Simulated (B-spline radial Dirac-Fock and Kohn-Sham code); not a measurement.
Elastic and transport cross sections of darmstadtium for positrons

Level of theory: relativistic (Dirac) partial waves in the static field of the Dirac-Fock atom, without polarisation or absorption potentials; a radial B-spline solver. Below a few hundred eV the neglected polarisation potential matters, most of all at small angles. σ_tr1 and σ_tr2 weight the cross section with 1 − P₁ and 1 − P₂ of cos θ; "backward" is the share scattered beyond 90°.

| energy (eV) | σ (a₀²) | σ_tr1 (a₀²) | σ_tr2 (a₀²) | σ/σ_tr1 | backward (%) |
| --- | --- | --- | --- | --- | --- |
| 113 | 19.9 | 5.05 | 8.19 | 3.95 | 7.9 |
| 285 | 15.3 | 2.79 | 4.75 | 5.49 | 5.2 |
| 493 | 12.9 | 1.89 | 3.30 | 6.83 | 4.0 |
| 517 | 12.7 | 1.82 | 3.20 | 6.96 | 3.9 |
| 519 | 12.7 | 1.82 | 3.19 | 6.97 | 3.9 |
| 1310 | 9.09 | 0.873 | 1.60 | 10.4 | 2.4 |
| 1500 | ? | ? | ? | ? | ? |
| 5170 | 5.11 | 0.238 | 0.479 | 21.5 | 0.92 |
| 5470 | 4.98 | 0.224 | 0.453 | 22.2 | 0.88 |
| 9530 | 3.84 | 0.122 | 0.254 | 31.5 | 0.57 |
| 11700 | 3.47 | 0.0961 | 0.203 | 36.1 | 0.48 |
| 23100 | 2.44 | 0.0418 | 0.0926 | 58.3 | 0.25 |
| 56500 | 1.49 | 0.0126 | 0.0296 | 119 | 0.097 |
| 64200 | 1.39 | 0.0105 | 0.0250 | 132 | 0.084 |
| 81900 | 1.22 | 0.00742 | 0.0179 | 164 | 0.062 |
| 108000 | 1.05 | 0.00496 | 0.0122 | 212 | 0.043 |

**Question.** Fill in the row for 1.5 keV.

**Answer.** σ = 8.63 a₀², σ_tr1 = 0.778 a₀², σ_tr2 = 1.44 a₀², σ/σ_tr1 = 11.1, backward 2.2 %. The ratio σ/σ_tr1 is roughly the number of elastic collisions that randomise the direction.

Values without a named source are computed, but for edge energies of neutral atoms, which are taken from tables.
